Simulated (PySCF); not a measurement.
PySCF was given this input:
```python
from pyscf import gto, scf, dft

mol = gto.Mole()
mol.atom = '''
    C    -0.000000   -0.000000   -0.493219
    N     0.000000    0.000000    0.644429
    H    -0.000000   -0.000000   -1.551687
'''
mol.basis = 'aug-cc-pvdz'
mol.charge = 0
mol.spin = 0
mol.verbose = 4
mol.build()

mf = dft.RKS(mol)
mf.xc = 'camb3lyp'
mf.kernel()
```

**Question.** Predict the dipole moment from CAMB3LYP/aug-cc-pVDZ in PySCF.

**Answer.** 3.08 D

**Question.** Predict the total energy from CAMB3LYP/aug-cc-pVDZ.

**Answer.** -2541.2163 eV

**Question.** Estimate the Mulliken (on the basis functions themselves) charges in atom order that CAMB3LYP/aug-cc-pVDZ returns for this input.

**Answer.** C1 0.40, N2 -0.26, H3 -0.14. The negative hydrogen is an artefact of Mulliken analysis with diffuse functions, not the real polarity of the C–H bond.

**Question.** What nuclear repulsion energy does CAMB3LYP/aug-cc-pVDZ give?

**Answer.** 24.2227 Eh

**Question.** Estimate the HOMO energy that CAMB3LYP/aug-cc-pVDZ returns for this input.

**Answer.** -11.98 eV

**Question.** What is the computed number of basis functions (CAMB3LYP/aug-cc-pVDZ)?

**Answer.** 55
